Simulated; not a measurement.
## Nudged elastic band run: BrFH₄Si

Input file:

```yaml
crystal:
  periodic: [false, false, false]
  atoms:
    - { symbol: Si, position_ang: [0.480455, -0.165304, -0.073564] }
    - { symbol: H, position_ang: [0.97053, -0.653489, 1.237865] }
    - { symbol: H, position_ang: [1.566618, 0.454186, -0.871938] }
    - { symbol: F, position_ang: [-0.629985, 1.028741, 0.235719] }
    - { symbol: H, position_ang: [-0.223071, -1.227607, -0.831817] }
    - { symbol: Br, position_ang: [-3.332404, 0.015187, 2.059996] }
    - { symbol: H, position_ang: [-2.305842, 0.665186, 1.294439] }
basis:
  gaussian: { orbitals: def2-SVPD }
hamiltonian:
  xc: b3lyp
  dispersion: d4
neb:
  order_check: false
  images: 7
  f_tol: 0.05
  max_iterations: 60
  final_atoms:
    - { symbol: Si, position_ang: [-0.63813095, 0.40287904, -0.36074096] }
    - { symbol: H, position_ang: [0.56640273, -1.22139264, 2.23500635] }
    - { symbol: H, position_ang: [0.52966307, 1.04198601, 0.28220207] }
    - { symbol: F, position_ang: [-0.82841611, 1.08418779, -1.8371339] }
    - { symbol: H, position_ang: [-0.51635914, -1.05783889, -0.55280073] }
    - { symbol: Br, position_ang: [-2.46815722, 0.83665331, 0.8410562] }
    - { symbol: H, position_ang: [-0.11870138, -0.96957463, 2.44311097] }
  initial_path:
    images:
      - { positions_ang: [[0.480455, -0.165304, -0.073564], [0.97053, -0.653489, 1.237865], [1.566618, 0.454186, -0.871938], [-0.629985, 1.028741, 0.235719], [-0.223071, -1.227607, -0.831817], [-3.332404, 0.015187, 2.059996], [-2.305842, 0.665186, 1.294439]] }
      - { positions_ang: [[0.35158102, -0.10668922, -0.06374903], [0.75369337, -0.54576784, 1.36506637], [1.50007611, 0.37661019, -0.80891243], [-0.67310186, 1.13078534, 0.10458765], [-0.36126058, -1.17732228, -0.78646757], [-3.10964134, -0.00089824, 1.7873683], [-1.93504573, 0.44018204, 1.45280672]] }
      - { positions_ang: [[0.22270705, -0.04807444, -0.05393405], [0.53685673, -0.43804668, 1.49226773], [1.43353423, 0.29903438, -0.74588687], [-0.71621873, 1.23282969, -0.02654371], [-0.49945015, -1.12703757, -0.74111814], [-2.88687868, -0.01698347, 1.5147406], [-1.56424945, 0.21517809, 1.61117444]] }
      - { positions_ang: [[0.09383307, 0.01054034, -0.04411908], [0.3200201, -0.33032552, 1.6194691], [1.36699234, 0.22145857, -0.6828613], [-0.75933559, 1.33487403, -0.15767506], [-0.63763973, -1.07675285, -0.69576871], [-2.66411602, -0.03306871, 1.24211289], [-1.19345318, -0.00982587, 1.76954216]] }
      - { positions_ang: [[-0.0350409, 0.06915512, -0.03430411], [0.10318346, -0.22260436, 1.74667047], [1.30045046, 0.14388277, -0.61983574], [-0.80245245, 1.43691838, -0.28880641], [-0.7758293, -1.02646814, -0.65041929], [-2.44135336, -0.04915395, 0.96948519], [-0.8226569, -0.23482983, 1.92790989]] }
      - { positions_ang: [[-0.18581341, 0.1525861, -0.11591332], [0.21898828, -0.47230143, 1.86875444], [1.10775361, 0.36840858, -0.39432629], [-0.80894337, 1.34873573, -0.67588828], [-0.71096176, -1.03431082, -0.62601465], [-2.44805433, 0.17229787, 0.93737794], [-0.64666802, -0.41851603, 2.05671016]] }
      - { positions_ang: [[-0.33658592, 0.23601708, -0.19752253], [0.3347931, -0.7219985, 1.99083841], [0.91505676, 0.59293439, -0.16881683], [-0.81543428, 1.26055308, -1.06297016], [-0.64609422, -1.04215351, -0.60161001], [-2.45475529, 0.39374968, 0.9052707], [-0.47067914, -0.60220223, 2.18551043]] }
      - { positions_ang: [[-0.48735844, 0.31944806, -0.27913175], [0.45059791, -0.97169557, 2.11292238], [0.72235992, 0.8174602, 0.05669262], [-0.8219252, 1.17237044, -1.45005203], [-0.58122668, -1.0499962, -0.57720537], [-2.46145625, 0.6152015, 0.87316345], [-0.29469026, -0.78588843, 2.3143107]] }
      - { positions_ang: [[-0.63813095, 0.40287904, -0.36074096], [0.56640273, -1.22139264, 2.23500635], [0.52966307, 1.04198601, 0.28220207], [-0.82841611, 1.08418779, -1.8371339], [-0.51635914, -1.05783889, -0.55280073], [-2.46815722, 0.83665331, 0.8410562], [-0.11870138, -0.96957463, 2.44311097]] }
```

Run as:

```bash
$ dft run input.yaml --threads 4 --pin off --max-ram 5120MiB --backend cpu --events-out ev --progress --plain --runs-dir out
```

Output, in part (warnings, iteration lines, the closing report on the highest movable image, with atoms numbered from 0):

```
NEB end point (image 0): max|allowed force component| = 1.847e-2 eV/Å (the criterion of neb.relax_end_points is 1.000e-2)
NEB end point (image 8): max|allowed force component| = 2.575e-2 eV/Å (the criterion of neb.relax_end_points is 1.000e-2)
NEB iter   1: max|band force component| = 9.178e0 eV/Å  barrier→ = 3.2417 eV  barrier← = 3.7588 eV  Δτ_max = 0.2000 Å  (220 SCF iters)
NEB iter   2: max|band force component| = 4.783e0 eV/Å  barrier→ = 2.0783 eV  barrier← = 2.5955 eV  Δτ_max = 0.2000 Å  (203 SCF iters)
NEB iter   3: max|band force component| = 1.846e0 eV/Å  barrier→ = 1.7071 eV  barrier← = 2.2243 eV  Δτ_max = 0.1829 Å  (195 SCF iters)
NEB iter   4: max|band force component| = 8.698e-1 eV/Å  barrier→ = 1.6629 eV  barrier← = 2.1800 eV  Δτ_max = 0.1700 Å  (193 SCF iters)
NEB iter   5: max|band force component| = 6.722e-1 eV/Å  barrier→ = 1.7732 eV  barrier← = 2.2903 eV  Δτ_max = 0.1939 Å  (188 SCF iters)
NEB iter   6: max|band force component| = 9.901e-1 eV/Å  barrier→ = 1.6520 eV  barrier← = 2.1691 eV  Δτ_max = 0.1004 Å  (191 SCF iters)
NEB iter   7: max|band force component| = 8.054e-1 eV/Å  barrier→ = 1.6180 eV  barrier← = 2.1351 eV  Δτ_max = 0.1005 Å  (192 SCF iters)
NEB iter   8: max|band force component| = 8.219e-1 eV/Å  barrier→ = 1.4795 eV  barrier← = 1.9966 eV  Δτ_max = 0.0503 Å  (187 SCF iters)
NEB iter   9: max|band force component| = 7.685e-1 eV/Å  barrier→ = 1.3744 eV  barrier← = 1.8915 eV  Δτ_max = 0.0502 Å  (185 SCF iters)
NEB iter  10: max|band force component| = 5.160e-1 eV/Å  barrier→ = 1.3014 eV  barrier← = 1.8185 eV  Δτ_max = 0.1000 Å  (180 SCF iters)
NEB iter  11: max|band force component| = 6.165e-1 eV/Å  barrier→ = 1.3300 eV  barrier← = 1.8471 eV  Δτ_max = 0.0502 Å  (194 SCF iters)
NEB iter  12: max|band force component| = 5.059e-1 eV/Å  barrier→ = 1.4344 eV  barrier← = 1.9515 eV  Δτ_max = 0.0506 Å  (178 SCF iters)
NEB iter  13: max|band force component| = 8.898e-1 eV/Å  barrier→ = 1.4980 eV  barrier← = 2.0151 eV  CI = image 5  Δτ_max = 0.0986 Å  (177 SCF iters)
NEB iter  14: max|band force component| = 6.712e-1 eV/Å  barrier→ = 1.6203 eV  barrier← = 2.1374 eV  CI = image 5  Δτ_max = 0.1986 Å  (181 SCF iters)
NEB iter  15: max|band force component| = 4.077e-1 eV/Å  barrier→ = 1.7271 eV  barrier← = 2.2442 eV  CI = image 5  Δτ_max = 0.0724 Å  (189 SCF iters)
NEB iter  16: max|band force component| = 2.720e-1 eV/Å  barrier→ = 1.7106 eV  barrier← = 2.2277 eV  CI = image 5  Δτ_max = 0.1284 Å  (181 SCF iters)
NEB iter  17: max|band force component| = 1.231e-1 eV/Å  barrier→ = 1.7050 eV  barrier← = 2.2221 eV  CI = image 5  Δτ_max = 0.0423 Å  (176 SCF iters)
NEB iter  18: max|band force component| = 7.363e-2 eV/Å  barrier→ = 1.7007 eV  barrier← = 2.2178 eV  CI = image 5  Δτ_max = 0.0404 Å  (173 SCF iters)
NEB iter  19: max|band force component| = 1.369e-1 eV/Å  barrier→ = 1.6977 eV  barrier← = 2.2149 eV  CI = image 5  Δτ_max = 0.0201 Å  (174 SCF iters)
NEB iter  20: max|band force component| = 9.508e-2 eV/Å  barrier→ = 1.6957 eV  barrier← = 2.2128 eV  CI = image 5  Δτ_max = 0.0253 Å  (171 SCF iters)
NEB iter  21: max|band force component| = 5.738e-2 eV/Å  barrier→ = 1.6928 eV  barrier← = 2.2099 eV  CI = image 5  Δτ_max = 0.0283 Å  (176 SCF iters)
NEB iter  22: max|band force component| = 5.113e-2 eV/Å  barrier→ = 1.6904 eV  barrier← = 2.2075 eV  CI = image 5  Δτ_max = 0.0233 Å  (174 SCF iters)
NEB iter  23: max|band force component| = 3.901e-2 eV/Å  barrier→ = 1.6886 eV  barrier← = 2.2057 eV  CI = image 5  Δτ_max = 0.0258 Å  (173 SCF iters)
NEB iter  24: max|band force component| = 4.891e-2 eV/Å  barrier→ = 1.6876 eV  barrier← = 2.2047 eV  CI = image 5  Δτ_max = 0.0204 Å  (27 SCF iters)
NEB iter  25: max|band force component| = 6.654e-2 eV/Å  barrier→ = 1.6869 eV  barrier← = 2.2040 eV  CI = image 5  Δτ_max = 0.0405 Å  (27 SCF iters)
NEB iter  26: max|band force component| = 8.801e-2 eV/Å  barrier→ = 1.6861 eV  barrier← = 2.2032 eV  CI = image 5  Δτ_max = 0.0202 Å  (171 SCF iters)
NEB iter  27: max|band force component| = 4.438e-2 eV/Å  barrier→ = 1.6858 eV  barrier← = 2.2030 eV  CI = image 5  Δτ_max = 0.0090 Å  (323 SCF iters)
NEB iter  28: max|band force component| = 5.742e-2 eV/Å  barrier→ = 1.6857 eV  barrier← = 2.2028 eV  CI = image 5  Δτ_max = 0.0180 Å  (26 SCF iters)
NEB iter  29: max|band force component| = 3.725e-2 eV/Å  barrier→ = 1.6857 eV  barrier← = 2.2028 eV  CI = image 5  Δτ_max = 0.0000 Å  (339 SCF iters)
Total energy: -80694.55397565 eV, -2965.4701618721 hartree
Atom 0 at    -0.174415     0.083784    -0.041324 Å, force     0.014192    -0.002833     0.004578 eV/Å
Atom 1 at     0.100496    -0.529491     1.503907 Å, force    -0.027207     0.007295     0.003850 eV/Å
Atom 2 at     1.255786     0.478914    -0.031087 Å, force     0.000139     0.001669    -0.001188 eV/Å
Atom 3 at    -0.811847     1.364709    -0.834269 Å, force    -0.002506    -0.000569    -0.003279 eV/Å
Atom 4 at    -0.535351    -1.190187    -0.680632 Å, force    -0.003291     0.000486    -0.004385 eV/Å
Atom 5 at    -2.484909     0.232656     1.450065 Å, force     0.007067    -0.003337     0.006104 eV/Å
Atom 6 at    -0.823460    -0.323486     1.684039 Å, force     0.011606    -0.002710    -0.005679 eV/Å
Dipole moment:     0.599265    -0.321616    -0.025555 e Å
```

The run converged. The band force fell under the threshold earlier too, but the program's further tests of the path sent the band on. Neighbouring images differ by up to 1.3 eV, so the band resolves the path poorly. A vibrational analysis at the climbing image gives one clearly imaginary mode, 948i cm⁻¹: a first-order saddle point. The orbitals stay closed-shell, which can raise the energy where a bond breaks towards radicals; this wasn't checked here.

Final band (atoms are numbered from 1 in the order of the input):

```
image  path coordinate (Å)  energy (eV)  Si1–H2 (Å)  Br6–H7 (Å)  Si1–Br6 (Å)
    0                 0.00         0.00        1.48        1.44         4.37
    1                 0.76         0.03        1.48        1.43         4.07
    2                 1.52         0.10        1.49        1.43         4.07
    3                 2.27         0.15        1.49        1.43         3.83
    4                 3.03         0.61        1.51        1.47         3.25
    5                 3.79         1.69        1.69        1.77         2.75
    6                 4.63         0.40        2.15        2.21         2.35
    7                 5.47        -0.39        2.73        2.70         2.24
    8                 6.31        -0.52        3.29        3.37         2.23
```

Run time: 4.7 min on 4 threads of Arm Neoverse V2, with other jobs on the host, peak memory 0.3 GiB.
